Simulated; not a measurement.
Reactions of Cl$_{2}$F$_{2}$H$_{2}$Si$_{2}$ (`F[Si](F)(Cl)[SiH2]Cl`).

Gas-phase electronic energies from the program, PBE0-D4/def2-TZVP geometries. CBS: MP2 limit from def2 TZ/QZ plus the TZ coupled-cluster correction, frozen cores. This one scheme is used for every species. Functionals use def2-TZVPP. For Ge, Se outer-core shells are correlated without core-valence functions, which leaves a few kJ/mol of doubt a bond. Scalar relativity is left out up to krypton. One conformer a species, not always the lowest.

| reaction | r2SCAN-D4 (kJ/mol) | CCSD/CBS(def2) (kJ/mol) | PBE0-D4 (kJ/mol) | CCSD(T)/CBS(def2) (kJ/mol) |
| --- | --- | --- | --- | --- |
| `F[Si](F)(Cl)[SiH2]Cl` + `S[SiH](Cl)Cl` → `Cl[SiH2]S[SiH](Cl)Cl` + `F[SiH](F)Cl` | -76 | -80 | -73 | -81 |
| `F[Si](F)(Cl)[SiH2]Cl` + HCl → `F[Si](F)(Cl)Cl` + `[SiH3]Cl` | -105 | -107 | -95 | -105 |
| `F[Si](F)(Cl)[SiH2]Cl` + H₂Se → `Cl[SiH2][SeH]` + `F[SiH](F)Cl` | -69 | -76 | -64 | -75 |
| `F[Si](F)(Cl)[SiH2]Cl` + `CCS` → `CCS[SiH2]Cl` + `F[SiH](F)Cl` | -76 | -79 | -71 | -80 |
| `F[Si](F)(Cl)[SiH2]Cl` + `C=N` → `C=N[SiH2]Cl` + `F[SiH](F)Cl` | -63 | -67 | -53 | -66 |
| `F[Si](F)(Cl)[SiH2]Cl` + `[NH2][GeH2][Cl]` → `Cl[SiH2][NH][GeH2][Cl]` + `F[SiH](F)Cl` | -75 | -87 | -68 | -86 |
| `F[Si](F)(Cl)[SiH2]Cl` + NH₃ → `N[Si](F)(F)Cl` + `[SiH3]Cl` | -82 | -88 | -73 | -85 |
| `F[Si](F)(Cl)[SiH2]Cl` → `F[Si](F)(Cl)Cl` + `[SiH2]` | 245 | 219 | 243 | 223 |

Largest T1 diagnostic: 0.014, for `[SiH2]`.

Wall-clock times of runs on species here: PBE0-D4/def2-TZVP vibrational analysis (14 runs), 0.9 s to 2.3 min each. They ran on 2 to 4 threads of various AMD EPYC, Arm Neoverse and Intel Xeon processors (where recorded), plus one NVIDIA H100 GPU for one of the runs. Some shared hosts and GPUs; development build.
